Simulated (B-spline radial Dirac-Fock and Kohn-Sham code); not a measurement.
Fl 5s: cross section and angular parameters

System: neutral flerovium in the configuration [Rn] 5f14 6d10 7s2 7p2 (predicted ground configuration); threshold 865.0 eV (orbital energy of the model). The computed values come from a radial atomic solver: Dirac-Hartree-Slater photoionisation with a Latter tail; cross sections with all multipoles, angular parameters from the dipole term and its interference with E2.

For linearly polarised light dσ/dΩ = σ/(4π) [1 + β P₂(cos θ) + (δ + γ cos²θ) sin θ cos φ], with θ from the polarisation vector and φ the angle between the beam and the projection of the electron momentum on the plane normal to the polarisation.

```tsv
hν (eV)	σ (kb)	β	γ
1000	25.8	-0.470	-0.023
1253.6	17.4	-0.257	0.182
1970	8.74	0.249	0.685
2050	8.22	0.287	0.725
2680	5.43	0.513	0.932
2984.4	4.62	0.599	0.991
3000	4.58	0.604	0.993
3320	?	?	?
3470	3.70	0.721	1.062
4830	2.23	0.938	1.139
5490	1.80	0.997	1.120
5790	1.65	1.021	1.105
6330	1.43	1.059	1.072
7670	1.05	1.144	0.979
11000	0.578	1.279	0.710
12000	0.497	1.306	0.628
15000	0.336	1.368	0.404
```

**Question.** Give the values at 3320 eV.

**Answer.** σ = 3.95 kb, β = 0.685, γ = 1.042.
